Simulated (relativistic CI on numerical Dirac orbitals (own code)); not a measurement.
**Calculated levels, Fm⁴³⁺**

These numbers are calculated, not measured: Dirac-Coulomb-Breit CI, KLI orbitals optimised for each configuration, model QED (radiative potential, 1s self-energy scaled to tabulated hydrogen-like ionisation energies), unscaled Slater integrals (own radial code, finite nucleus).

CI space (outside the closed core [Ar] 3d10): 4s²4p⁶4d¹⁰4f¹¹, 4s²4p⁶4d⁹4f¹², 4s²4p⁶4d¹⁰4f¹⁰5s, 4s²4p⁶4d⁸4f¹³, 4s²4p⁶4d¹⁰4f⁹5s², 4s²4p⁶4d¹⁰4f¹⁰5p, 4s²4p⁵4d¹⁰4f¹², 4s²4p⁶4d¹⁰4f⁹5s5p, 4s²4p⁶4d¹⁰4f¹⁰5d, 4s²4p⁶4d⁹4f¹¹5s, 4s²4p⁶4d¹⁰4f⁹5p², 4s²4p⁶4d⁹4f¹⁰5s², 4s²4p⁴4d¹⁰4f¹³, 4s4p⁶4d¹⁰4f¹², 4s²4p⁵4d⁹4f¹³, 4s²4p⁶4d¹⁰4f¹⁰6s, 4p⁶4d¹⁰4f¹³, 4s4p⁶4d⁹4f¹³, 4s4p⁶4d¹⁰4f¹¹5s, 4s4p⁵4d¹⁰4f¹³, 4p⁶4d¹⁰4f¹²5s, 4p⁶4d¹⁰4f¹²5p. Levels of other configurations are missing.

The lowest level is 4s²4p⁶4d¹⁰4f¹¹ ⁴I°15/2, with 79 % of that term; Hund's rules for 4s²4p⁶4d¹⁰4f¹¹ give ⁴I° with J = 15/2, in agreement.

```
No.     Configuration  Term     J  E (cm⁻¹)    %  Next component (%)  Lifetime (s)   jj configuration (%)
  1    4s²4p⁶4d¹⁰4f¹¹   ⁴I°  15/2         0   79              19 ²K°                         4f7/2^5 (96)
  2    4s²4p⁶4d¹⁰4f¹¹   ²G°   9/2     39880   46              34 ⁴F°                         4f7/2^5 (99)
  3    4s²4p⁶4d¹⁰4f¹¹   ²H°  11/2     55899   52              36 ⁴G°      7.42e-01           4f7/2^5 (96)
  4    4s²4p⁶4d¹⁰4f¹¹   ²P°   3/2     64925   39              36 ²D°                         4f7/2^5 (99)
  5    4s²4p⁶4d¹⁰4f¹¹   ²D°   5/2    114030   59              15 ⁴D°      1.40e-02           4f7/2^5 (94)
  6    4s²4p⁶4d¹⁰4f¹¹   ²F°   7/2    140372   47              18 ⁴D°      1.73e-02           4f7/2^5 (92)
  7    4s²4p⁶4d¹⁰4f¹¹   ⁴I°  13/2    149246   93               6 ²K°      9.25e-06   4f5/2^5 4f7/2^6 (98)
  8    4s²4p⁶4d¹⁰4f¹¹   ²H°   9/2    186594   39              36 ⁴F°      1.44e-05   4f5/2^5 4f7/2^6 (99)
  9    4s²4p⁶4d¹⁰4f¹¹   ⁴G°  11/2    197444   43              29 ²H°      2.81e-05   4f5/2^5 4f7/2^6 (94)
 10    4s²4p⁶4d¹⁰4f¹¹   ⁴F°   7/2    200981   62              33 ²G°      1.21e-05   4f5/2^5 4f7/2^6 (99)
 11    4s²4p⁶4d¹⁰4f¹¹   ⁴S°   3/2    206880   49              25 ²D°      1.54e-05   4f5/2^5 4f7/2^6 (99)
 12    4s²4p⁶4d¹⁰4f¹¹   ²K°  15/2    209761   60              21 ²L°      1.84e-05   4f5/2^5 4f7/2^6 (93)
 13    4s²4p⁶4d¹⁰4f¹¹   ⁴G°   9/2    225498   70              15 ⁴F°      1.24e-05   4f5/2^5 4f7/2^6 (97)
 14    4s²4p⁶4d¹⁰4f¹¹   ²D°   5/2    232997   50              30 ⁴F°      2.84e-05   4f5/2^5 4f7/2^6 (95)
 15    4s²4p⁶4d¹⁰4f¹¹   ²P°   1/2    243353   80              20 ⁴D°      2.07e-05   4f5/2^5 4f7/2^6 (99)
 16    4s²4p⁶4d¹⁰4f¹¹   ²I°  13/2    250873   65              35 ²K°      9.90e-05   4f5/2^5 4f7/2^6 (98)
 17    4s²4p⁶4d¹⁰4f¹¹   ²I°  11/2    258971   47              43 ²H°      3.12e-05   4f5/2^5 4f7/2^6 (97)
 18    4s²4p⁶4d¹⁰4f¹¹   ⁴D°   3/2    264755   41              37 ²D°      1.31e-05   4f5/2^5 4f7/2^6 (96)
 19    4s²4p⁶4d¹⁰4f¹¹   ²L°  17/2    266986  100                          2.93e-04  4f5/2^5 4f7/2^6 (100)
 20    4s²4p⁶4d¹⁰4f¹¹   ⁴D°   7/2    268806   67              13 ⁴G°      2.26e-05   4f5/2^5 4f7/2^6 (93)
 21    4s²4p⁶4d¹⁰4f¹¹   ⁴G°   5/2    269276   36              33 ²F°      1.50e-05   4f5/2^5 4f7/2^6 (97)
 22    4s²4p⁶4d¹⁰4f¹¹   ²H°   9/2    307036   63              26 ²G°      5.17e-05   4f5/2^5 4f7/2^6 (91)
 23    4s²4p⁶4d¹⁰4f¹¹   ⁴I°  11/2    320956   64              27 ²H°      5.27e-06   4f5/2^4 4f7/2^7 (96)
 24    4s²4p⁶4d¹⁰4f¹¹   ⁴I°   9/2    345501   40              33 ²G°      7.73e-06   4f5/2^4 4f7/2^7 (93)
 25    4s²4p⁶4d¹⁰4f¹¹   ²G°   7/2    347201   77               8 ²F°      2.69e-05   4f5/2^5 4f7/2^6 (73)
 26    4s²4p⁶4d¹⁰4f¹¹   ⁴F°   5/2    376042   46              37 ²D°      6.80e-06   4f5/2^4 4f7/2^7 (98)
 27    4s²4p⁶4d¹⁰4f¹¹   ²P°   3/2    379272   30              30 ⁴F°      7.00e-06   4f5/2^4 4f7/2^7 (96)
 28    4s²4p⁶4d¹⁰4f¹¹   ²K°  13/2    386388   59              35 ²I°      1.12e-05   4f5/2^4 4f7/2^7 (96)
 29    4s²4p⁶4d¹⁰4f¹¹   ²G°   7/2    386747   55              34 ⁴G°      1.10e-05   4f5/2^4 4f7/2^7 (78)
 30    4s²4p⁶4d¹⁰4f¹¹   ²L°  15/2    415312   78              21 ²K°      1.11e-05   4f5/2^4 4f7/2^7 (98)
 31    4s²4p⁶4d¹⁰4f¹¹   ⁴D°   5/2    419708   30              29 ⁴G°      8.21e-06   4f5/2^4 4f7/2^7 (71)
 32    4s²4p⁶4d¹⁰4f¹¹   ²D°   3/2    419895   40              30 ⁴D°      9.06e-06   4f5/2^4 4f7/2^7 (96)
 33    4s²4p⁶4d¹⁰4f¹¹   ²F°   7/2    423521   52              27 ⁴G°      4.95e-06   4f5/2^4 4f7/2^7 (94)
 34    4s²4p⁶4d¹⁰4f¹¹   ⁴D°   1/2    426992   80              20 ²P°      8.52e-06   4f5/2^4 4f7/2^7 (99)
 35    4s²4p⁶4d¹⁰4f¹¹   ²H°  11/2    432975   49              45 ²I°      1.09e-05   4f5/2^4 4f7/2^7 (99)
 36    4s²4p⁶4d¹⁰4f¹¹   ²F°   5/2    437805   65              23 ²D°      1.54e-05   4f5/2^5 4f7/2^6 (70)
 37    4s²4p⁶4d¹⁰4f¹¹   ²G°   9/2    476378   61              26 ²H°      8.60e-06   4f5/2^4 4f7/2^7 (74)
 38    4s²4p⁶4d¹⁰4f¹¹   ²H°   9/2    511534   44              26 ²G°      5.03e-06   4f5/2^3 4f7/2^8 (78)
 39    4s²4p⁶4d¹⁰4f¹¹   ²D°   3/2    570508   56              15 ⁴D°      4.35e-06   4f5/2^3 4f7/2^8 (96)
 40    4s²4p⁶4d¹⁰4f¹¹   ²F°   7/2    589661   83              12 ²G°      6.98e-06   4f5/2^4 4f7/2^7 (95)
 41    4s²4p⁶4d¹⁰4f¹¹   ²F°   5/2    622564   63              17 ⁴G°      3.39e-06   4f5/2^3 4f7/2^8 (94)
 42  4s²4p⁶4d¹⁰4f¹⁰5s    ⁶I  17/2   2582469   57               34 ⁴K      5.70e-06        4f7/2^4 5s (94)
 43  4s²4p⁶4d¹⁰4f¹⁰5s    ⁴I  15/2   2604870   40               24 ²K      1.43e-06        4f7/2^4 5s (96)
 44  4s²4p⁶4d¹⁰4f¹⁰5s    ⁴G  11/2   2644226   48               21 ⁶F      1.33e-06        4f7/2^4 5s (96)
 45  4s²4p⁶4d¹⁰4f¹⁰5s    ²D   5/2   2657547   26               25 ⁴P      5.21e-07        4f7/2^4 5s (98)
```

Energies count from the lowest computed level; ° marks odd parity; lifetimes are radiative, by E1, M1, E2, M2 decay to levels of this space only; some are left blank where a channel outside the calculation adds to the decay or the decay crosses a small, uncertain gap. Filled j subshells are mostly left out of the jj labels.

The mean weight of the leading LS term, summed over parents, in these 45 levels is 56 %, and that of the leading jj configuration (from the same eigenvectors) 93 %, so jj coupling describes them better and the LS labels are nominal.

At this charge energies of transitions that change n are usually good to better than 1 %, and those within a shell (Δn = 0) to a few per cent.

LS names give the leading component of a level, which can be under half, so a name can repeat, a term be missing and a line seem to break the LS rules.

Run time: the calculation behind this took 11 s on one thread (processor not recorded).
